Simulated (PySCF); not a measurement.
A calculated (r2SCAN, PySCF 2.14, cc-pVDZ-X2C, scalar relativity by spin-free X2C-1e) atom or ion has these occupied shells.

```tsv
shell	electrons	orbital energy (eV)	rms radius, mean of both spins (bohr)
1s α	1	-124874.1	0.0145
1s β	1	-124874.0	0.0145
2s α	1	-23672.2	0.0589
2s β	1	-23672.2	0.0589
2p α	3	-19638.0	0.0560
2p β	3	-19638.0	0.0560
3s α	1	-6064.0	0.150
3s β	1	-6063.1	0.150
3p α	3	-4942.8	0.156
3p β	3	-4941.9	0.156
3d α	5	-3934.6	0.144
3d β	5	-3933.8	0.144
4s α	1	-1590.3	0.323
4s β	1	-1589.8	0.323
4p α	3	-1220.4	0.348
4p β	3	-1220.0	0.348
4d α	5	-839.32	0.365
4d β	5	-838.90	0.365
4f α	7	-453.97	0.361
4f β	7	-453.14	0.361
5s α	1	-367.17	0.665
5s β	1	-364.34	0.665
5p α	3	-250.93	0.746
5p β	3	-247.10	0.746
5d α	5	-125.33	0.878
5d β	5	-120.55	0.878
6s α	1	-62.417	1.47
6s β	1	-58.343	1.47
6p α	3	-33.786	1.81
6p β	3	-30.662	1.81
5f α	6	-13.908	1.39
7s α	1	-10.246	3.87
6d α	1	-9.114	3.01
```

Problem. Name the element and its charge.

Solution. Am⁺ (americium, charge +1), in [Rn] 5f6 6d1 7s1, one real determinant (an excited configuration).
